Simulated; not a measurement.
Be3+, 1 electrons, occupied as 1s1 (the NIST ground configuration).

All-electron calculation, non-relativistic Kohn-Sham, r2SCAN, spin-unpolarised, spherical densities, point nucleus; meta-GGA in the generalised Kohn-Sham scheme; without spin polarisation the odd electron is poorly described. Program: a radial shooting solver on a logarithmic mesh with Libxc functionals.

Energy parts (hartree):
total: -7.76020
kinetic: 7.74251
electron-nucleus: -15.73970
Hartree: 1.22539
exchange-correlation: -0.98840

Orbitals (lengths in bohr, moments of r in powers of bohr; <r^-3> diverges for s and p1/2):
| orbital | occ. | eigenvalue (hartree) | <r> | <r^-3> | <1/r> | <r^2> |
|---|---|---|---|---|---|---|
| 1s | 1 | -6.86734 | 0.3832 | - | 3.935 | 0.1967 |

The highest occupied level is 1s at -186.87 eV. For comparison, the ionisation energy in NIST's Atomic Spectra Database is 217.72 eV (theoretical). In exact Kohn-Sham theory the highest level is minus the ionisation energy, but local and semilocal functionals leave it too shallow, through self-interaction and a potential that decays too fast; potentials with the right tail come closer. Summed over all electrons, <r^2> = 0.1967 bohr^2, which gives a Langevin (diamagnetic) susceptibility term of -0.156 x 10^-6 cm^3/mol. The electron density at the nucleus is 19.76 e/bohr^3.

Run on one thread of a shared host, so times are rough (Arm Neoverse N1): 0.03 s of CPU time, 0.03 s wall, 8 iterations on 2476 mesh points.
